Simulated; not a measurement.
Species: Rf+. Configuration: [Rn] 5f14 6d1 7s2.

Method: scalar-relativistic Kohn-Sham, PBE, spin-polarised, spherical densities, finite nucleus; open shells are filled with parallel spins first (spin-orbit coupling, left out, can overturn this in heavy ions); Fermi nuclear charge, rms radius 5.95 fm (estimated from 0.836 A^(1/3) + 0.57 fm); computed with a radial shooting solver on a logarithmic mesh with Libxc functionals.

Energy parts (eV):
part                       energy
total                 -1046568.65
kinetic                1308934.17
electron-nucleus      -2720359.91
Hartree                 380975.78
exchange-correlation    -16118.69

Orbitals (lengths in bohr, moments of r in powers of bohr; r(90%) holds 90 % of the orbital's charge):
orbital  occ.  eigenvalue (eV)   <1/r>  r(90%)       <r^4>
1s up       1        -157653.7   156.3  0.0211   9.865e-08
1s down     1        -157653.7   156.3  0.0211   9.865e-08
2s up       1        -30987.52   36.92  0.0742  0.00001262
2s down     1        -30987.51   36.93  0.0742  0.00001262
2p up       3        -24420.44   28.35  0.0752  0.00001338
2p down     3        -24420.42   28.35  0.0752  0.00001338
3s up       1        -8126.493   13.40   0.180   0.0004447
3s down     1        -8126.491   13.40   0.180   0.0004447
3p up       3        -6351.710   11.05   0.194   0.0005948
3p down     3        -6351.708   11.05   0.194   0.0005948
3d up       5        -5097.754   10.07   0.183   0.0004697
3d down     5        -5097.746   10.07   0.183   0.0004697
4s up       1        -2220.560   5.874   0.374    0.008482
4s down     1        -2220.550   5.874   0.374    0.008482
4p up       3        -1644.059   4.963   0.414     0.01274
4p down     3        -1644.049   4.963   0.414     0.01274
4d up       5        -1166.070   4.467   0.437     0.01556
4d down     5        -1166.059   4.467   0.437     0.01556
4f up       7        -695.3959   4.123   0.436     0.01512
4f down     7        -695.3860   4.123   0.436     0.01512
5s up       1        -532.0190   2.743   0.739      0.1324
5s down     1        -531.9943   2.743   0.739      0.1324
5p up       3        -344.8792   2.302   0.851      0.2310
5p down     3        -344.8609   2.302   0.851      0.2310
5d up       5        -177.9128   1.942   0.997      0.4316
5d down     5        -177.8962   1.942   0.997      0.4312
5f up       7         -25.9531   1.406    1.48       2.292
5f down     7         -25.8503   1.410    1.47       2.242
6s up       1         -85.6586   1.171    1.62       3.041
6s down     1         -85.4754   1.173    1.62       3.017
6p up       3         -41.9103  0.8899    2.11       8.588
6p down     3         -41.5124  0.8932    2.10       8.479
6d up       1          -9.6605  0.5237    3.79       88.73
6d down     0          -9.0694  0.5215    3.84       94.38
7s up       1         -12.7186  0.4150    4.36       155.4
7s down     1         -12.1672  0.4107    4.42       163.3

The highest occupied level is 6d up at -9.660 eV. The electron density at the nucleus is 1.951e+07 e/bohr^3 (large components only). For comparison, the ionisation energy in NIST's Atomic Spectra Database is 14.35 eV (theoretical). In exact Kohn-Sham theory the highest level is minus the ionisation energy, but local and semilocal functionals leave it too shallow, through self-interaction and a potential that decays too fast; potentials with the right tail come closer. Summed over all electrons, <r^2> = 71.47 bohr^2, which gives a Langevin (diamagnetic) susceptibility term of -56.6 x 10^-6 cm^3/mol. The spin density at the nucleus is -4.22 e/bohr^3 (1s 0.02, 2s -0.86, 3s 0.39, 4s 0.41, 5s 0.46, 6s -22.07, 7s 17.43). Spin moment in Bohr magnetons: 1.

Run time: the calculation behind this took 0.41 s of wall time on one thread (processor not recorded).
